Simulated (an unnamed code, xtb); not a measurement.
Molecule: sum formula SiBr2F2 (charge 0, singlet). SMILES: F[Si](F)(Br)Br

Atoms: Si1, F2, F3, Br4, Br5. Bonds: Si1-F2, Si1-F3, Si1-Br4, Si1-Br5.

Optimised bond lengths (Å) and angles (degrees) at several levels: GFN-FF with xtb; GFN2-xTB with xtb; B3LYP-D3(BJ)/def2-TZVP with the unnamed code.

```
coordinate  GFN-FF  GFN2-xTB  B3LYP-D3(BJ)/def2-TZVP
----------  ------  --------  ----------------------
Si1-F2       1.594     1.580                   1.579
Si1-Br4      2.235     2.163                   2.187
F2-Si1-F3    107.5     103.8                   107.4
F2-Si1-Br4   107.9     109.7                   109.2
```
